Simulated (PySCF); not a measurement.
Geometries of 2 isomers of C4H10SSi, from PBE0-D3(BJ)/def2-SVP geometry optimisation, gas phase (PySCF 2.14.0). One conformer each, no zero-point energy, no frequencies.

Question: Which is lower in electronic energy at this level?
A.
```xyz
16
angstrom
C      2.676    0.361   -0.048
S      1.569   -1.049   -0.249
C     -0.018   -0.188   -0.420
C     -1.192   -1.174   -0.631
Si    -2.271    0.100    0.269
C     -0.526    0.621    0.801
H      3.689   -0.040    0.090
H      2.673    1.007   -0.940
H      2.411    0.957    0.839
H      0.051    0.481   -1.296
H     -1.059   -2.065    0.006
H     -1.373   -1.500   -1.664
H     -3.249   -0.361    1.301
H     -2.946    1.074   -0.643
H     -0.244    0.107    1.735
H     -0.212    1.672    0.859
```
B.
```xyz
16
angstrom
C      2.861   -0.210   -0.123
C      2.115    0.893   -0.201
C      0.710    1.064    0.292
C      0.099   -0.164    0.939
S     -1.565    0.115    1.651
Si    -2.735    0.361   -0.125
H      3.881   -0.230   -0.514
H      2.494   -1.136    0.329
H      2.549    1.785   -0.669
H      0.676    1.905    1.007
H      0.081    1.395   -0.555
H      0.050   -1.008    0.234
H      0.707   -0.493    1.795
H     -4.157    0.278    0.314
H     -2.516    1.672   -0.810
H     -2.416   -0.730   -1.097
```

Answer: B. That is `C=CCCS[SiH3]`, 4.4 kcal/mol below the other.

```tsv
SMILES	atoms numbered as above	E (Eh)	relative (kcal/mol)	relative (kJ/mol)	dipole (D)
C=CCCS[SiH3]	[CH2:1]=[CH:2][CH2:3][CH2:4][S:5][SiH3:6]	-845.34295	0.0	0.0	1.38
CSC1C[SiH2]C1	[CH3:1][S:2][CH:3]1[CH2:4][SiH2:5][CH2:6]1	-845.33597	4.4	18.3	1.32
```

As drawn, the lower has a C=C bond outside aromatic rings, which the higher lacks; the higher has a four-membered ring and an Si–C bond, which the lower lacks.

Of two timed runs behind this (PBE0-D3(BJ)/def2-SVP geometry optimisation; inputs of 16 atoms), the shorter took 33 s of wall time and the longer 1.8 min, on one thread of Arm Neoverse V2 (where recorded). Some hosts were shared, so the times are rough.
